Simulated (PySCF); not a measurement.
## Continuum solvent and chemical shifts

Bonds (- single, = double, # triple, : aromatic): C1=C2, C2-C3, C3=C4, C4-C5, C2-B6, B6-Cl7, B6-Cl8. C1 carries H9, H10; C3 carries H11; C4 carries H12; C5 carries H13, H14, H15. Stereochemistry as in C=C(/C=C/C)B(Cl)Cl. H9 is cis to C3; H10 is trans to C3.

GIAO PBE0/pcSseg-1 in PySCF 2.14 on one PBE0-D3(BJ)/def2-SVP conformer, non-relativistic, equivalent nuclei averaged. Solvents enter as an IEF-PCM continuum (chloroform with ε = 4.7, dichloromethane with ε = 8.9) around the gas-phase geometry. Shifts are referred to TMS, BF3·OEt2 computed in the same medium.

In chloroform, δ in ppm: C2 154.0, C1 148.4, C4 145.3, C3 138.8, C5 22.5, B6 57.8, H10 6.46, H12 6.38, H11 6.34, H9 6.29, H13/H14/H15 2.01. Dipole moment 2.44 D.

(1) How does each δ change in the more polar medium?

(2) Which nuclei move most (in ppm), and what does the model miss?

## Answers

(1) 
```tsv
atoms	environment	Δδ, dichloromethane
C2	fully substituted alkene carbon	0.0
C1	terminal =CH2 carbon	+0.7
C4	alkene CH	+0.4
C3	alkene CH	+0.1
C5	allylic methyl carbon	+0.1
B6	boron bonded to C, 2 Cl	+0.1
H10	hydrogen on a terminal =CH2 carbon	+0.03
H12	hydrogen on an alkene CH	+0.02
H11	hydrogen on an alkene CH	+0.03
H9	hydrogen on a terminal =CH2 carbon	+0.06
H13/H14/H15	hydrogen on an allylic methyl carbon	+0.01
```

Changes are relative to chloroform. The dipole moment becomes 2.51 D in dichloromethane.

(2) C1 (terminal =CH2 carbon, +0.7 ppm) in dichloromethane. A continuum only polarises the solute; specific hydrogen bonds, the anisotropy of aromatic solvents and changes of geometry or conformer are outside it.

Of two timed runs behind this (PBE0/pcSseg-1 NMR shielding; inputs of 15 atoms), the shorter took 25 s of wall time and the longer 27 s, on one thread of Arm Neoverse V1. The hosts were shared with other jobs.
